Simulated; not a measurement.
**Energy profile**

The step: C₃H₇ClMg ([CH3][CH]([CH3])[Mg][Cl]) → C₃H₇ClMg ([CH3][CH][CH2][MgH][Cl]); bonds formed: Mg1–C4, Mg1–H5; bonds broken: Mg1–C2, C4–H5 (atoms numbered as in the saddle structure below).

| atom | x (Å) | y (Å) | z (Å) |
| --- | --- | --- | --- |
| Mg1 | -0.3618 | -0.6547 | 1.5766 |
| C2 | 0.3870 | 0.5637 | -0.0985 |
| C3 | -0.7809 | 0.8331 | -1.0157 |
| C4 | 1.1337 | -0.6191 | -0.2001 |
| H5 | 0.7538 | -1.8489 | 0.8441 |
| Cl6 | -1.8163 | -0.4373 | 3.2016 |
| H7 | 0.8775 | 1.4183 | 0.3618 |
| H8 | -1.3478 | -0.0805 | -1.2346 |
| H9 | -0.4655 | 1.2349 | -1.9869 |
| H10 | -1.4861 | 1.5495 | -0.5879 |
| H11 | 2.1603 | -0.6418 | 0.1498 |
| H12 | 0.9461 | -1.3175 | -1.0103 |

Electronic energies by CCSD(T) at an estimated basis limit (MP2 extrapolated from triple and quadruple zeta, plus CCSD(T) − MP2 in triple zeta), on PBE0-D4/def2-TZVP structures; C3H7ClMg, singlet; no counterpoise correction. Computed with an electronic-structure code (basis: def2-TZVPP and def2-QZVPP); correlated methods freeze the cores. The outer core shell of Li, Na, Mg and K is correlated. The def2 sets are not built for correlating such inner shells, so the correlated values are less sure here. Extrapolation: Hartree–Fock as exp(−7.88 √X), correlation as X^−2.97.

Question: Give the profile in kJ/mol, counted from the start structure. (Judge from chemistry; the value comes from the calculation.)

Answer: Computed:
| point | kJ/mol |
| --- | --- |
| start structure | 0.0 |
| saddle | 157.8 |
| end structure | 48.2 |
| separated: MgHCl (linked as [MgH][Cl]; Mg1, H5, Cl6; singlet) + C3H6 (linked as [CH2][CH][CH3]; C2, C3, C4, H7, H8, H9, H10, H11, H12; singlet) | 97.5 |

No T1 diagnostic of these runs exceeds 0.012.

For scale, one of the runs: CCSD(T)/def2-TZVPP, 265 basis functions (an equivalent command: `dft run in.yaml --threads 8`). The run took 68 s on 8 CPU threads (shared host), with 7.1 GiB of host memory at its peak.
